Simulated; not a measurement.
Reactions of `C[C](=N)[GeH2][OH]`.

Isolated molecules relaxed with PBE0-D4/def2-TZVP; ΔE leaves out vibrations. CCSD(T)/CBS is the MP2 limit (def2-TZVPP, def2-QZVPP) plus CCSD(T) − MP2 in def2-TZVPP, frozen cores. This one scheme is used for every species. Functionals use def2-TZVPP. For Ge, Se outer-core shells are correlated without core-valence functions, which leaves a few kJ/mol of doubt a bond. Scalar relativity is left out up to krypton. Each species was taken in one conformer, which may not be the lowest.

```csv
reaction,CCSD(T)/CBS(def2) (kcal/mol)
`C[C](=N)[GeH2][OH]` + H₂O → `N=[C](O)[GeH2][OH]` + CH₄,?
`C[C](=N)[GeH2][OH]` + H₂Se → `CC(=N)[SeH]` + `[OH][GeH3]`,?
`C[C](=N)[GeH2][OH]` → `[GeH2]` + `CC(=N)O`,43.9
`C[C](=N)[GeH2][OH]` → `C[N](C)[Ge][OH]`,-17.4
`C[C](=N)[GeH2][OH]` + H₂S → `CC(=N)S` + `[OH][GeH3]`,3.2
`C[C](=N)[GeH2][OH]` + `SS` → `[OH][GeH2][S]S` + `CC=N`,-15.8
`C[C](=N)[GeH2][OH]` → `[CH3][Ge]1([OH])[CH2][NH]1`,6.8
`C[C](=N)[GeH2][OH]` → `C[N]1[CH2][GeH]1[OH]`,23.5
`C[C](=N)[GeH2][OH]` → `CC=N` + `[OH][GeH]`,?
`C[C](=N)[GeH2][OH]` + `N[SiH3]` → `[OH][GeH2][NH][SiH3]` + `CC=N`,-9.7
```

Q: Fill in the missing values. (Estimate.)

A: the program gave: `C[C](=N)[GeH2][OH]` + H₂O → `N=[C](O)[GeH2][OH]` + CH₄: -1.8 kcal/mol; `C[C](=N)[GeH2][OH]` + H₂Se → `CC(=N)[SeH]` + `[OH][GeH3]`: +3.2 kcal/mol; `C[C](=N)[GeH2][OH]` → `CC=N` + `[OH][GeH]`: +21.9 kcal/mol.

Largest T1 diagnostic: 0.016, for `[OH][GeH]`.

Wall-clock times of runs on species here (3 to 12 atoms): PBE0-D4/def2-TZVPP single point (20 runs), 0.2 to 6.5 s each; PBE0-D4/def2-TZVP relaxation (20 runs), 0.6 to 85 s each; PBE0-D4/def2-TZVP vibrational analysis (15 runs), 0.8 s to 3 min each; MP2/def2-QZVPP single point (11 runs), 6.5 to 45 s each. They ran on 2 to 4 threads of various AMD EPYC, Arm Neoverse and Intel Xeon processors (where recorded). Some hosts were shared, and the program was a development build.
